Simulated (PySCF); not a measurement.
Start geometry of `O=C1OCC[SiH2]1` from a GFN2-xTB structure with every atom displaced at random (by about 0.01 Å) (Å):
```
atom  x, y, z in Å
O1     1.4779    2.3366    0.1817
C2     0.7662    1.3762    0.0628
O3    -0.5885    1.4748    0.0231
C4    -1.2493    0.2738   -0.2092
C5    -0.4990   -0.9776    0.2123
Si6    1.3205   -0.4597   -0.0277
H7    -1.4980    0.2230   -1.2779
H8    -2.2096    0.3781    0.3333
H9    -0.6964   -1.1820    1.2924
H10   -0.8323   -1.8338   -0.3403
H11    2.1989   -0.8337    1.0824
H12    1.8493   -0.8041   -1.3419
```

Task: What comes out of this run: PBE0-D3(BJ)/def2-SVP geometry optimisation, gas phase in PySCF 2.14.0?

Result: 
```
atom  x, y, z in Å
O1     1.1383    2.5544    0.0628
C2     0.5915    1.4916    0.0226
O3    -0.7135    1.3589    0.3770
C4    -1.3083    0.0816    0.1608
C5    -0.2862   -1.0544    0.2868
Si6    1.2647   -0.2662   -0.4318
H7    -1.7691    0.0756   -0.8428
H8    -2.1207   -0.0039    0.8965
H9    -0.0993   -1.2860    1.3485
H10   -0.6450   -1.9715   -0.2006
H11    2.5448   -0.5819    0.2564
H12    1.4039   -0.4194   -1.9090
```

The energy falls by 2.7 kcal/mol over 12 energy and gradient evaluations, the largest force component goes from 0.0318 to 4.0e-04 Eh/bohr, and the atoms move by 0.072 Å rms after alignment. Among the bonds, O3–C4 and Si6–H12 change most and about equally (+0.034 to +0.035 Å). Bonds longer at the end by more than 0.005 Å: 7 of 12; shorter: 4. Among the angles that change most is O1–C2–Si6, from 126.7° to 131.0°. Rotational constants go from 4242, 3155, 1918 to 4306, 3068, 1907 MHz. The orientation of the end geometry is arbitrary; only internal coordinates are fixed.

The run used 118 basis functions and 84 SCF cycles in all.

Stationary, but not proved a minimum. One conformer, not necessarily the lowest.

The PBE0-D3(BJ)/def2-SVP geometry optimisation behind this (12 atoms in its input) took 68 s on one thread of Arm Neoverse V1, with a peak memory of 0.51 GiB. The host was shared, so the time is rough.
